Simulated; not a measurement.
Q: These are the eigenvalues of the occupied orbitals of an atom or ion with whole-number occupations (hartree). All-electron calculation, scalar-relativistic Kohn-Sham, PW91, spin-polarised, spherical densities, point nucleus. Program: a radial shooting solver on a logarithmic mesh with Libxc functionals.

| orbital | eigenvalue |
|---|---|
| 1s up | -6944.243 |
| 1s down | -6944.242 |
| 2s up | -1407.645 |
| 2s down | -1407.645 |
| 2p up | -1055.708 |
| 2p down | -1055.708 |
| 3s up | -375.7890 |
| 3s down | -375.7887 |
| 3p up | -282.0008 |
| 3p down | -282.0006 |
| 3d up | -225.7050 |
| 3d down | -225.7048 |
| 4s up | -106.5217 |
| 4s down | -106.5214 |
| 4p up | -76.25921 |
| 4p down | -76.25879 |
| 4d up | -54.83586 |
| 4d down | -54.83541 |
| 4f up | -34.78996 |
| 4f down | -34.78954 |
| 5s up | -27.17858 |
| 5s down | -27.17809 |
| 5p up | -17.17101 |
| 5p down | -17.17040 |
| 5d up | -9.41568 |
| 5d down | -9.41478 |
| 6s up | -4.68551 |
| 6s down | -4.68443 |
| 5f up | -2.31747 |
| 5f down | -2.31634 |
| 6p up | -2.06314 |
| 6p down | -2.06024 |
| 7s up | -0.32483 |
| 6d up | -0.24140 |
| 6d down | -0.22727 |

Which element is it, and in what charge state? The configuration may be excited. Open shells, if any, are filled with parallel spins first.

A: Z = 111, roentgenium, charge 0: Rg in [Rn] 5f14 6d10 7s1. The list shows which subshells hold electrons but not how many an open one holds; the 1s level, -6944.2 hartree, gives Z - s = 117.8 by -(Z - s)^2/2, which with screening and relativity narrows Z to a few neighbours, and the depths of the outer levels then fix element, charge and occupations together.

The calculation behind this took 0.55 s on one thread of Arm Neoverse N1. The host was shared with other jobs.
